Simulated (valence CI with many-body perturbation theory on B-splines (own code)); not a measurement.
**E1 line list for Pa60+**

Level of theory: configuration interaction combined with many-body perturbation theory (CI+MBPT): three valence electrons over a frozen Dirac-Fock core [Ar] 3d10, radial functions for each j: 11 s, 11 p, 9 d, 7 f, 5 g, 2 h, 1 i, with the one-electron correlation potential Σ1, the two-electron term Σ2, the three-electron term Σ3, Breit, model QED; selected CI, second order for the rest (own B-spline code, finite nucleus).

The last digits are not significant, and no measured levels were compared; by estimate large intervals hold to a few tenths of a per cent, small ones and those within an open d or f shell to about a per cent.

Lines 101 to 150 of 274 in falling wavelength, among levels below 1196.4 eV, chosen from the strongest by gf and those to the six lowest levels. Wavelengths and rates use the calculated energies. Electric multipoles are in the length gauge, E1 and E2 with the static RPA response of the core. Weak lines are less certain than strong ones. Lines between different terms over intervals too small for the method are left out, as are lines whose strength nearly cancels. The highest levels of a list are the least certain.

Levels are named by their leading jj configuration (3d3/2^4 stands for four electrons in 3d with j = 3/2), which in mixed levels can hold well under half, so a name can repeat and another be missing. Letters in brackets count levels of one name in rising energy.

| λ vac (Å) | Upper | Lower | A (s⁻¹) | S (a.u.) with core polarisation | S without |
| --- | --- | --- | --- | --- | --- |
| 43.61 | (4s 4p1/2 4f5/2) J=5/2 [b] | (4s 4p1/2 4d3/2) J=3/2 [b] | 3.40e+11 | 8.36e-02 | 8.73e-02 |
| 43.50 | (4p1/2 4p3/2 4d5/2) J=7/2 [b] | (4p1/2 4p3/2^2) J=5/2 | 1.14e+12 | 3.71e-01 | 3.89e-01 |
| 43.49 | (4s 4p1/2 4f5/2) J=3/2 | (4s 4p1/2 4d3/2) J=3/2 [b] | 1.33e+11 | 2.16e-02 | 2.26e-02 |
| 43.47 | (4p1/2 4p3/2 4d5/2) J=5/2 [b] | (4p1/2 4p3/2^2) J=5/2 | 1.82e+11 | 4.42e-02 | 4.63e-02 |
| 43.44 | (4s 4p1/2 4d5/2) J=5/2 [a] | (4s 4p1/2 4p3/2) J=3/2 [a] | 7.57e+11 | 1.84e-01 | 1.92e-01 |
| 43.32 | (4s 4p3/2 4d5/2) J=3/2 [b] | (4s 4p3/2^2) J=1/2 | 7.09e+11 | 1.14e-01 | 1.19e-01 |
| 43.31 | (4s 4p3/2 4d5/2) J=5/2 [b] | (4s 4p3/2^2) J=3/2 | 1.43e+12 | 3.45e-01 | 3.61e-01 |
| 43.22 | (4p1/2 4p3/2 4d5/2) J=5/2 [b] | (4p1/2 4p3/2^2) J=3/2 | 1.30e+12 | 3.11e-01 | 3.26e-01 |
| 43.21 | (4s 4p3/2 4d5/2) J=7/2 [a] | (4s 4p3/2^2) J=5/2 | 7.23e+11 | 2.30e-01 | 2.41e-01 |
| 43.03 | (4s 4p1/2 4f5/2) J=3/2 | (4s 4p1/2 4d3/2) J=1/2 | 4.27e+11 | 6.72e-02 | 7.02e-02 |
| 43.03 | (4s 4p3/2 4d5/2) J=3/2 [a] | (4s 4p3/2^2) J=5/2 | 1.48e+11 | 2.33e-02 | 2.45e-02 |
| 42.98 | (4s^2 4f5/2) J=5/2 | (4s^2 4d3/2) J=3/2 | 4.16e+11 | 9.78e-02 | 1.02e-01 |
| 42.76 | (4p1/2 4p3/2 4d5/2) J=3/2 [b] | (4p1/2 4p3/2^2) J=5/2 | 9.66e+10 | 1.49e-02 | 1.56e-02 |
| 42.71 | (4s 4p1/2 4d5/2) J=5/2 [b] | (4s 4p1/2 4p3/2) J=5/2 | 1.62e+11 | 3.73e-02 | 3.91e-02 |
| 42.38 | (4s 4p1/2 4d5/2) J=3/2 | (4s 4p1/2 4p3/2) J=5/2 | 2.73e+10 | 4.10e-03 | 4.31e-03 |
| 41.63 | (4s 4p3/2 4d5/2) J=7/2 [b] | (4s 4p3/2^2) J=5/2 | 7.96e+11 | 2.27e-01 | 2.37e-01 |
| 41.51 | (4p1/2^2 4f5/2) J=5/2 | (4p1/2^2 4d3/2) J=3/2 | 6.03e+11 | 1.28e-01 | 1.33e-01 |
| 41.50 | (4s 4p1/2 4f5/2) J=7/2 | (4s 4p1/2 4d3/2) J=5/2 | 5.02e+11 | 1.42e-01 | 1.48e-01 |
| 41.20 | (4s 4p1/2 4f5/2) J=5/2 [a] | (4s 4p1/2 4d3/2) J=3/2 [a] | 5.83e+11 | 1.21e-01 | 1.26e-01 |
| 41.04 | (4s 4p1/2 4d5/2) J=5/2 [b] | (4s 4p1/2 4p3/2) J=3/2 [a] | 1.08e+10 | 2.20e-03 | 2.31e-03 |
| 40.74 | (4s 4p1/2 4d5/2) J=3/2 | (4s 4p1/2 4p3/2) J=3/2 [a] | 9.22e+10 | 1.23e-02 | 1.29e-02 |
| 40.68 | (4s 4p1/2 4f5/2) J=5/2 [b] | (4s 4p1/2 4d3/2) J=5/2 | 1.37e+11 | 2.74e-02 | 2.86e-02 |
| 39.61 | (4s 4p3/2 4d5/2) J=5/2 [b] | (4s 4p3/2^2) J=5/2 | 8.19e+10 | 1.51e-02 | 1.58e-02 |
| 34.43 | (4s^2 4f5/2) J=5/2 | (4s 4p1/2 4p3/2) J=3/2 [b] | 7.40e+10 | 8.94e-03 | 9.37e-03 |
| 32.99 | (4s^2 4f5/2) J=5/2 | (4s 4p1/2 4p3/2) J=5/2 | 3.26e+08 | 3.47e-05 | 3.64e-05 |
| 31.98 | (4s^2 4f5/2) J=5/2 | (4s 4p1/2 4p3/2) J=3/2 [a] | 3.15e+09 | 3.06e-04 | 3.21e-04 |
| 31.38 | (4s^2 4f7/2) J=7/2 | (4s 4p1/2 4p3/2) J=5/2 | 3.99e+09 | 4.86e-04 | 5.10e-04 |
| 29.30 | (4s 4p1/2 4p3/2) J=3/2 [a] | (4s^2 4p1/2) J=1/2 | 2.79e+10 | 1.38e-03 | 1.45e-03 |
| 29.16 | (4p1/2 4p3/2 4d5/2) J=7/2 [a] | (4s 4p1/2 4d5/2) J=5/2 [b] | 1.67e+11 | 1.63e-02 | 1.71e-02 |
| 29.08 | (4s 4p3/2 4d5/2) J=5/2 [a] | (4s^2 4d5/2) J=5/2 | 6.60e+11 | 4.81e-02 | 5.05e-02 |
| 28.83 | (4s 4p3/2^2) J=5/2 | (4s^2 4p3/2) J=3/2 | 1.06e+12 | 7.54e-02 | 7.92e-02 |
| 28.74 | (4p1/2 4p3/2 4d5/2) J=3/2 [a] | (4s 4p1/2 4d5/2) J=3/2 | 1.42e+12 | 6.66e-02 | 7.00e-02 |
| 28.62 | (4p1/2 4p3/2 4d5/2) J=7/2 [a] | (4s 4p1/2 4d5/2) J=7/2 | 1.69e+11 | 1.57e-02 | 1.65e-02 |
| 28.59 | (4s 4p3/2 4d5/2) J=7/2 [a] | (4s^2 4d5/2) J=5/2 | 4.10e+11 | 3.79e-02 | 3.98e-02 |
| 28.59 | (4p1/2 4p3/2^2) J=3/2 | (4s 4p1/2 4p3/2) J=1/2 | 2.05e+12 | 9.46e-02 | 9.93e-02 |
| 28.51 | (4s 4p3/2 4d5/2) J=3/2 [a] | (4s^2 4d5/2) J=5/2 | 3.97e+11 | 1.82e-02 | 1.91e-02 |
| 28.48 | (4p1/2 4p3/2 4d5/2) J=5/2 [a] | (4s 4p1/2 4d5/2) J=5/2 [b] | 1.41e+12 | 9.65e-02 | 1.01e-01 |
| 28.43 | (4p1/2 4p3/2^2) J=3/2 | (4s 4p1/2 4p3/2) J=3/2 [b] | 3.80e+11 | 1.72e-02 | 1.81e-02 |
| 28.33 | (4p1/2 4p3/2 4d5/2) J=9/2 | (4s 4p1/2 4d5/2) J=7/2 | 1.65e+12 | 1.85e-01 | 1.94e-01 |
| 28.32 | (4p1/2 4p3/2^2) J=5/2 | (4s 4p1/2 4p3/2) J=3/2 [b] | 1.93e+12 | 1.30e-01 | 1.37e-01 |
| 28.21 | (4p1/2 4p3/2 4d3/2) J=5/2 [a] | (4s 4p1/2 4d3/2) J=5/2 | 8.36e+11 | 5.56e-02 | 5.84e-02 |
| 28.06 | (4p1/2 4p3/2 4d5/2) J=7/2 [a] | (4s 4p1/2 4d5/2) J=5/2 [a] | 2.27e+12 | 1.98e-01 | 2.08e-01 |
| 28.02 | (4p1/2 4p3/2 4d3/2) J=3/2 [a] | (4s 4p1/2 4d3/2) J=5/2 | 5.69e+11 | 2.47e-02 | 2.59e-02 |
| 27.96 | (4p1/2 4p3/2 4d5/2) J=5/2 [a] | (4s 4p1/2 4d5/2) J=7/2 | 4.91e+11 | 3.18e-02 | 3.34e-02 |
| 27.89 | (4s 4p3/2 4d5/2) J=7/2 [b] | (4s^2 4d5/2) J=5/2 | 3.21e+12 | 2.75e-01 | 2.89e-01 |
| 27.88 | (4p1/2 4p3/2 4d3/2) J=3/2 [b] | (4s 4p1/2 4d3/2) J=3/2 [b] | 6.06e+11 | 2.59e-02 | 2.73e-02 |
| 27.86 | (4s 4p3/2 4d3/2) J=3/2 [b] | (4s^2 4d3/2) J=3/2 | 2.46e+12 | 1.05e-01 | 1.10e-01 |
| 27.80 | (4p1/2 4p3/2^2) J=1/2 | (4s 4p1/2 4p3/2) J=1/2 | 9.11e+11 | 1.93e-02 | 2.03e-02 |
| 27.79 | (4p1/2 4p3/2 4d5/2) J=5/2 [b] | (4s 4p1/2 4d5/2) J=3/2 | 8.08e+11 | 5.13e-02 | 5.39e-02 |
| 27.76 | (4p1/2 4p3/2 4d3/2) J=5/2 [b] | (4s 4p1/2 4d3/2) J=3/2 [b] | 2.55e+12 | 1.62e-01 | 1.70e-01 |

Timing: the calculation behind this took 1.8 min of wall time on one thread of Arm Neoverse V1. The host was shared with other jobs.
